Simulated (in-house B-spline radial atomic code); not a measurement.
**Ionising Am⁺ with different functionals**

Computed with a radial B-spline atomic code at the basis-set limit: four-component Dirac-Coulomb Hamiltonian, Fermi nucleus of rms radius 5.9048 fm, spin-restricted, spherical fractional occupations for the functionals. The ionisation energy is the difference of two self-consistent energies, [Rn] 5f7 7s1 → [Rn] 5f7, without Breit or QED terms; ε is the level of the shell that loses the electron (mean over j).

Hybrids are left out here: with spherical fractional occupations of an open shell their exact exchange keeps a self-interaction that integer-occupation calculations don't have.

| method | rung | ΔSCF (eV) | -ε(7s) (eV) |
| --- | --- | --- | --- |
| LDA VWN5 | LDA | 12.13 | 9.32 |
| relativistic LDA | LDA | 12.08 | 9.29 |
| LDA PW92 | LDA | 12.13 | 9.33 |
| LDA exchange-only | LDA | 11.22 | 8.42 |
| PBE | GGA | 11.87 | 9.03 |
| PBEsol | GGA | 11.80 | 9.04 |
| BLYP | GGA | 11.98 | 9.08 |
| RPBE | GGA | 11.78 | 8.88 |
| PW91 | GGA | 11.91 | 9.06 |
| BP86 | GGA | 11.94 | 9.23 |
| AM05 | GGA | 11.76 | 8.99 |
| OLYP | GGA | 11.66 | 8.63 |

(1) How do they compare with the NIST value?

Results:

(1) NIST lists 11.7 eV ± 0.4 (semi-empirical, ground level to ground level). Errors run from -0.48 to +0.43 eV; all lie within about twice that uncertainty, so the table can't rank the methods.

Cost: 12 timed runs behind this took 3.1 to 3.6 s of wall time each (median 3.3 s), on one thread (processor not recorded).
